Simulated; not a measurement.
Program: an electronic-structure code. Geometries: PBE0-D4/def2-TZVP. ΔE: electronic, gas phase. CBS: MP2 limit from def2 TZ/QZ plus the TZ coupled-cluster correction, frozen cores. This one scheme is used for every species. Functionals use def2-TZVPP. For Se outer-core shells are correlated without core-valence functions, which leaves a few kJ/mol of doubt a bond. Scalar relativity is left out up to krypton. One conformer a species, not always the lowest.

Reaction (ligand exchange at the Si–O bond): `C[SiH](O)S` + H₂Se → `C[SiH](S)[SeH]` + H₂O

Task: Is it downhill or uphill in electronic energy at CCSD(T)/CBS, and by how much? (Best estimate.)

Result: the program gave: Uphill: ΔE = +0.35 eV.

Task: What do these levels give: PBE0-D4, ωB97X-V, MP2/def2-TZVPP, CCSD/def2-TZVPP, HF/def2-QZVPP, MP2/def2-QZVPP? (An estimate is asked.)

Result: The calculation gave: PBE0-D4 0.32, ωB97X-V 0.45, MP2/def2-TZVPP 0.36, CCSD/def2-TZVPP 0.46, HF/def2-QZVPP 0.61, MP2/def2-QZVPP 0.32 eV.

Largest T1 diagnostic among the species: 0.011.

In def2-TZVPP, CCSD(T) changes the Hartree–Fock value by −0.17 eV (the triples alone add −0.03 eV) and MP2 changes it by −0.24 eV. The D4 term adds −0.08 eV with B3LYP and −0.05 eV with PBE0; it sums over pairs of atoms, weighted by their polarisabilities, and B3LYP, whose exchange is more repulsive, gets the larger term.

B3LYP here is the variant with VWN-RPA as its local correlation; programs differ in this.

Wall-clock times of runs on species here (3 to 10 atoms): PBE0-D4/def2-TZVPP single point (4 runs), 0.2 to 4.2 s each; CCSD(T)/def2-TZVPP single point (4 runs), 0.3 s to 3 min each. They ran on 2 to 4 threads of various AMD EPYC and Arm Neoverse processors (where recorded). Some hosts were shared, so the times are rough. The program was a development build.
